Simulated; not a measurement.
Values are calculated unless marked as measured or tabulated.
Fractional charge and spin in the 6d shell of hassium: the spin-up occupation runs from 2 to 3 and the spin-down occupation from 0 to 1; the fullest corner is Hs3+, [Rn] 5f14 7s(up 0.5, down 0.5) 6d(up 3, down 1). Code: a radial shooting solver on a logarithmic mesh with Libxc functionals. Model: scalar-relativistic Kohn-Sham, r2SCAN, spin-polarised, spherical densities, finite nucleus; meta-GGA in the generalised Kohn-Sham scheme; Fermi nuclear charge, rms radius of each element as measured or else 0.836 A^(1/3) + 0.57 fm. Energy (eV) minus the two flat planes that join the four corners (they meet along the diagonal where the two added fractions sum to one electron); zero is where a piecewise linear energy would lie.

down \ up       2    2.25     2.5    2.75       3
0           0.000  -1.144  -1.520  -1.136   0.000
0.25       -1.102  -1.423  -0.986   0.201  -1.034
0.5        -1.467  -0.975   0.264  -0.920  -1.376
0.75       -1.098   0.197  -0.935  -1.341  -1.029
1           0.000  -1.076  -1.429  -1.067   0.000

Corners above the fullest one (they belong to Hs4+ and the next ion): (up 3, down 0) 38.543 eV, (up 2, down 1) 40.613 eV, (up 2, down 0) 91.804 eV. With half an added electron in each spin the energy lies 0.264 eV from the planes, and with half an added electron in spin up alone -1.520 eV. The planes are only a guide here: the flat-plane condition holds for ground states with one frontier orbital, while this shell lies below other occupied shells, so the corners above the fullest one are inner-hole states and not the ground states of those ions.

Cost: 25 timed runs behind this needed 0.41 to 5.1 s of wall time each (median 0.41 s), on one thread (processor not recorded).
